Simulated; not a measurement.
All-electron atom: Lr in [Rn] 5f14 7s2 7p1. Method: Dirac Kohn-Sham, BLYP, spin-unpolarised, spherical densities, point nucleus; open shells are shared between the two j in proportion to 2j + 1; speed of light set to 1370.36 atomic units (10 times the physical value, a model run); computed with a radial shooting solver on a logarithmic mesh with Libxc functionals.

Normalised radial functions P(r) = r R(r) (large component), r in bohr:

| r | 7p3/2 |
|---|---|
| 0.001843 | 0.0009 |
| 0.002559 | 0.0017 |
| 0.003581 | 0.0032 |
| 0.004971 | 0.0056 |
| 0.006956 | 0.0099 |
| 0.009656 | 0.0165 |
| 0.01351 | 0.0261 |
| 0.01876 | 0.0372 |
| 0.02625 | 0.0458 |
| 0.03644 | 0.0425 |
| 0.05099 | 0.0165 |
| 0.07078 | -0.0294 |
| 0.09904 | -0.0638 |
| 0.1375 | -0.0341 |
| 0.1924 | 0.0548 |
| 0.2671 | 0.0835 |
| 0.3737 | -0.0285 |
| 0.5188 | -0.1285 |
| 0.726 | -0.0263 |
| 1.008 | 0.1683 |
| 1.41 | 0.2027 |
| 1.958 | 0.0017 |
| 2.74 | -0.2956 |
| 3.803 | -0.4797 |
| 5.322 | -0.4527 |
| 7.387 | -0.2796 |
| 10.34 | -0.1081 |
| 14.35 | -0.0254 |

7p3/2: eigenvalue -2.078 eV, 5 radial nodes at r = 0.0580, 0.158, 0.351, 0.758, 1.96 bohr, <r> = 5.16 bohr, 90 % of the charge inside 7.70 bohr.

Time and hardware: the calculation behind this took 0.32 s on one thread of Arm Neoverse N1. The host was shared, so the time is rough.
